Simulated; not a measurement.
`OCOB[SiH3]`. Total charge 0; spin multiplicity 1.

```xyz
12

O     1.1373   -1.1064    0.8711
C     0.4577   -1.4890   -0.2723
O    -0.9125   -1.1212   -0.2259
B    -1.2855    0.1750   -0.1471
Si   -0.0193    1.7662   -0.0871
H     0.8168   -1.6266    1.6144
H     0.9499   -0.9881   -1.1079
H     0.4670   -2.5721   -0.4215
H    -2.4727    0.3438   -0.0775
H     1.3255    1.5231   -0.6798
H     0.1668    2.1725    1.3351
H    -0.6311    2.9229   -0.8014
```

(1) List the harmonic frequencies (cm⁻¹, unscaled) at PBE0-D4/def2-TZVP. (Best estimate.)

(2) Is this a minimum?

(3) Give the ideal-gas thermochemistry at 298.15 K and 1 bar (rigid rotor, harmonic oscillator; point group C1, symmetry number 1).

## Answers

(1) The calculation gave: 44, 136, 171, 238, 354, 391, 462, 511, 586, 706, 812, 885, 929, 945, 951, 1057, 1127, 1147, 1262, 1334, 1396, 1462, 1525, 2203, 2206, 2211, 2581, 3063, 3124, 3845.

(2) Yes, all 30 modes are real.

(3) Zero-point energy 225.3 kJ/mol; H(298) − E = 246.8 kJ/mol; entropy 349.8 J/(mol·K), of which translation 165.0, rotation 111.8, vibration 73.1; G(298) − E = 142.5 kJ/mol. Modes under 100 cm⁻¹ are hindered rotations or soft bends, so the harmonic entropy is rough.

Wall-clock times of runs on this molecule (12 atoms): PBE0-D4/def2-TZVP relaxation, 44 s; PBE0-D4/def2-TZVP vibrational analysis, 2.2 min. They ran on 4 threads of Arm Neoverse V2. The hosts were shared, and the program was a development build.
